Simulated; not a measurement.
Species: neutral americium. Configuration: [Rn] 5f7 7s2.

All-electron calculation, Dirac Kohn-Sham, AM05, spin-unpolarised, spherical densities, finite nucleus; open shells fill j = l - 1/2 first; Fermi nuclear charge, rms radius 5.9048 fm. Program: a radial shooting solver on a logarithmic mesh with Libxc functionals.

Energy parts (hartree):
part                       energy
total                 -30481.8833
kinetic                37930.8420
electron-nucleus      -79250.0090
Hartree                11331.0781
exchange-correlation    -493.7944

Orbitals (lengths in bohr, moments of r in powers of bohr; <r^-3> diverges for s and p1/2; r(90%) holds 90 % of the orbital's charge):
| orbital | occ. | eigenvalue (hartree) | <r^2> | r(90%) | <r^-3> |
|---|---|---|---|---|---|
| 1s1/2 | 2 | -4593.352 | 0.0002394 | 0.0242 | - |
| 2s1/2 | 2 | -868.5227 | 0.003506 | 0.0854 | - |
| 2p1/2 | 2 | -839.6278 | 0.002394 | 0.0737 | - |
| 2p3/2 | 4 | -674.6662 | 0.003554 | 0.0878 | 39700 |
| 3s1/2 | 2 | -221.4393 | 0.02270 | 0.207 | - |
| 3p1/2 | 2 | -208.0126 | 0.02029 | 0.199 | - |
| 3p3/2 | 4 | -169.6884 | 0.02637 | 0.226 | 9984 |
| 3d3/2 | 4 | -148.2090 | 0.01970 | 0.201 | 1784 |
| 3d5/2 | 6 | -140.5672 | 0.02131 | 0.209 | 1347 |
| 4s1/2 | 2 | -57.37984 | 0.1045 | 0.436 | - |
| 4p1/2 | 2 | -51.22288 | 0.1037 | 0.437 | - |
| 4p3/2 | 4 | -41.06053 | 0.1305 | 0.489 | 2681 |
| 4d3/2 | 4 | -31.20622 | 0.1288 | 0.495 | 453.0 |
| 4d5/2 | 6 | -29.35582 | 0.1371 | 0.510 | 332.3 |
| 4f5/2 | 6 | -16.37194 | 0.1282 | 0.512 | 83.73 |
| 4f7/2 | 8 | -15.87631 | 0.1323 | 0.519 | 78.02 |
| 5s1/2 | 2 | -12.86066 | 0.4397 | 0.885 | - |
| 5p1/2 | 2 | -10.39854 | 0.4736 | 0.924 | - |
| 5p3/2 | 4 | -7.88890 | 0.5975 | 1.04 | 658.7 |
| 5d3/2 | 4 | -4.26664 | 0.7449 | 1.18 | 93.18 |
| 5d5/2 | 6 | -3.89344 | 0.7979 | 1.22 | 67.17 |
| 5f5/2 | 6 | -0.10259 | 2.355 | 2.23 | 7.554 |
| 5f7/2 | 1 | -0.06073 | 2.681 | 2.38 | 6.701 |
| 6s1/2 | 2 | -1.84643 | 2.164 | 1.98 | - |
| 6p1/2 | 2 | -1.13341 | 2.740 | 2.25 | - |
| 6p3/2 | 4 | -0.74405 | 3.781 | 2.66 | 95.52 |
| 7s1/2 | 2 | -0.14057 | 18.94 | 6.03 | - |

The highest occupied level is 5f7/2 at -1.653 eV. For comparison, the ionisation energy in NIST's Atomic Spectra Database is 5.974 eV (measured). In exact Kohn-Sham theory the highest level is minus the ionisation energy, but local and semilocal functionals leave it too shallow, through self-interaction and a potential that decays too fast; potentials with the right tail come closer. The density falls to 0.001 e/bohr^3 at r = 5.19 bohr. The electron density at the nucleus is 7.859e+06 e/bohr^3. Summed over all electrons, <r^2> = 96.13 bohr^2, which gives a Langevin (diamagnetic) susceptibility term of -76.1 x 10^-6 cm^3/mol.

Beside tabulated values, note that spin-unpolarised runs miss the spin-polarisation part of the exchange energy of open shells.

The calculation behind this needed 0.29 s of wall time on one thread of Arm Neoverse N1. The host was shared with other jobs, which can slow a run.
